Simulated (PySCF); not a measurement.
## ³³S chemical shifts

PySCF 2.14.0 with density-fitted response routines calculation with geometry from GFN2-xTB and GIAO PBE0/pcSseg-1 shieldings; isolated molecule, one averaged value for each set of equivalent atoms, non-relativistic Hamiltonian, one conformer.

Shieldings were converted by a linear fit to measured shifts: ³³S: δ = 158.28 − 0.937σ (rms 33.3 ppm, 20 shifts vs sulfate, solution or neat liquid). A few per cent of atoms miss by over 2 rms, more outside the fitted compound classes.

Task: Give the ³³S shifts of `CSC1([Si](C)(N)N)CC1`, `C1CCSCC1`.

Result: 
```csv
compound,environment,δ (ppm)
CSC1([Si](C)(N)N)CC1,sulfide sulfur,-323
C1CCSCC1,sulfide sulfur,-306
```

Task: Order these by ³³S shift, lowest first.
A. CCC1=C(F)C[P@H](=S)C1
B. CS(=O)(=O)OCC(F)=C(F)F
C. CSC[Si@@]1(N)CCN1C
D. CC[P@@]1(=S)C=C(F)CC1
E. CC1(S[Si](C)(N)N)CC1

Result: A (-549 ppm, sulfur bonded to P), D (-479 ppm, sulfur bonded to P), C (-399 ppm, sulfide sulfur), E (-330 ppm, sulfur bonded to C, Si), B (-6 ppm, sulfonyl sulfur).

Run times: 7 timed runs behind this (PBE0/pcSseg-1 NMR shielding; inputs of 16 to 23 atoms) needed 27 s to 2.2 min of wall time each (median 1.7 min), on one thread of various Arm Neoverse and Intel Xeon processors (where recorded). Some hosts were shared with other jobs, which can slow a run.
